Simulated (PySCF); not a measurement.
# Telling isomers of C6H11ClOSi apart by NMR

PySCF 2.14 calculation with GIAO PBE0/pcSseg-1 shieldings and coordinates at the GFN2-xTB level; non-relativistic Hamiltonian, one conformer, isolated molecule, rapidly exchanging positions averaged.

Scale: ¹H (31.72 ppm), ¹³C (186.93 ppm) vs TMS (reference shieldings calculated alike). Where no couplings were computed, multiplicities follow the n + 1 count of equivalent neighbours, and m marks all less simple cases (inequivalent or close neighbours, rings, F or P nearby). Shifts are as computed. Against solution values, carbons near 30 ppm lie about +3 ppm off and those near 130 ppm about +5 ppm; carbons on Cl a further +6 ppm. Of 1211 compounds with measured shifts, 218 miss one by over three times the rms of a fit or turn the order of signals round; such compounds aren't used in these exercises. Carbons bonded to Cl come out too deshielded.

(1) Tabulate the signals of `CO[C@@H]1C=CCC[Si@@H]1Cl`, `CC/C(C(=O)Cl)=C(\C)[SiH3]`, `CC(C)=C(C=O)C[SiH2]Cl` and their relative energies.

(2) What is the quickest way to tell CC/C(C(=O)Cl)=C(\C)[SiH3] from CC(C)=C(C=O)C[SiH2]Cl?

(3) What is the quickest way to tell CO[C@@H]1C=CCC[Si@@H]1Cl from CC/C(C(=O)Cl)=C(\C)[SiH3]?

(4) What is the quickest way to tell CO[C@@H]1C=CCC[Si@@H]1Cl from CC(C)=C(C=O)C[SiH2]Cl?

## Answers

(1) 
```json
{"SMILES": "CO[C@@H]1C=CCC[Si@@H]1Cl", "carbon types": "3×CH 2×CH2 1×CH3", "δC": "139.3, 135.0, 76.4, 61.2, 24.7, 15.0", "δH": "6.46 (m, 1H), 6.19 (m, 1H), 5.25 (m, 1H), 3.58 (s, 3H), 3.40 (m, 1H), 2.46 (m, 1H), 1.69 (m, 1H), 1.11 (m, 1H), 0.69 (m, 1H)", "E rel. (kcal/mol)": "12.4"}
{"SMILES": "CC/C(C(=O)Cl)=C(\\C)[SiH3]", "carbon types": "3×C 1×CH2 2×CH3", "δC": "186.1, 184.5, 149.9, 27.4, 27.0, 16.9", "δH": "4.27 (s, 3H), 2.79 (q, 2H), 2.47 (s, 3H), 1.15 (t, 3H)", "E rel. (kcal/mol)": "33.3"}
{"SMILES": "CC(C)=C(C=O)C[SiH2]Cl", "carbon types": "2×C 1×CH 1×CH2 2×CH3", "δC": "193.1, 175.8, 141.7, 27.9, 22.6, 20.2", "δH": "9.62 (s, 1H), 5.68 (t, 2H), 2.37 (s, 3H), 2.14 (s, 3H), 1.45 (t, 2H)", "E rel. (kcal/mol)": "0.0"}
```

Energies are electronic energies at PBE0/pcSseg-1 on these geometries, without zero-point or thermal terms, each for the one conformer computed, which needn't be the lowest.

(2) Both give the same number of carbon signals, but DEPT or the intensities differ. The first has a β carbon of a C=C–C=O unit (C) at 186.1 ppm, the second an aldehyde carbonyl carbon (CH) at 193.1 ppm. In the proton spectra the most deshielded non-exchanging signals are 4.27 (s, 3H) and 9.62 (s, 1H).

(3) Both give the same number of carbon signals, but DEPT or the intensities differ. The first has an alkene CH at 139.3 ppm, the second a β carbon of a C=C–C=O unit (C) at 186.1 ppm. In the proton spectra the most deshielded non-exchanging signals are 6.46 (m, 1H) and 4.27 (s, 3H).

(4) Both give the same number of carbon signals, but DEPT or the intensities differ. The first has an allylic sp3 CH bonded to O and Si at 76.4 ppm, the second a β carbon of a C=C–C=O unit (C) at 175.8 ppm. Their most deshielded carbons lie at 139.3 and 193.1 ppm. In the proton spectra the most deshielded non-exchanging signals are 6.46 (m, 1H) and 9.62 (s, 1H).

Timing: 3 timed runs behind this (PBE0/pcSseg-1 NMR shielding; inputs of 20 atoms) needed 32 s to 2 min of wall time each, on one thread of Intel Xeon at 2.5 GHz or Intel Xeon at 2.7 GHz (where recorded). Some hosts were shared with other jobs.
